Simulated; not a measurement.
Kinetic energies: the exact non-interacting value of the Kohn-Sham orbitals and orbital-free approximations, in hartree. Species: Rf2+ [Rn] 5f14 7s2; Tc [Kr] 4d5 5s2; F2+ [He] 2s2 2p3; Bi30+ [Kr] 4d10 4f7; Te+ [Kr] 4d10 5s2 5p3. Method: non-relativistic Kohn-Sham, PBE, spin-polarised, spherical densities, point nucleus; computed with a radial shooting solver on a logarithmic mesh with Libxc functionals. Every spin shell is full or empty, so the densities are truly spherical. Functionals are evaluated on that one density, not self-consistently.

functional         Rf2+       Tc      F2+    Bi30+      Te+
exact           34334.7  4204.49  97.5520  19656.5  6611.02
Thomas-Fermi      32883   3972.0   89.008    18737   6265.1
von Weizsacker    11124   1837.6   75.041   7073.0   2712.4
TF + vW           44006   5809.5   164.05    25810   8977.5
TF + vW/9         34119   4176.1   97.346    19523   6566.5
TF + vW/5         35107   4339.5   104.02    20151   6807.6
LC94              34349   4207.9   97.680    19659   6615.6
APBEK             34354   4210.5   97.757    19664   6618.9
revAPBEK          34395   4218.7   98.328    19692   6630.5
Perdew 92         34121   4176.5   97.362    19524   6567.1
Thakkar           34046   4183.2   97.697    19504   6572.4
Pearson           34076   4164.3   94.766    19485   6551.1
LKT               39289   5060.5   138.74    22857   7860.6
PG1               38187   4878.8   132.24    22160   7592.1
DePristo-Kress    34268   4201.9   97.020    19618   6604.5
Ernzerhof         34181   4188.9   98.667    19569   6584.4

Timing: 5 timed runs behind this needed 0.1 to 0.39 s of wall time each (median 0.23 s), on one thread (processor not recorded).
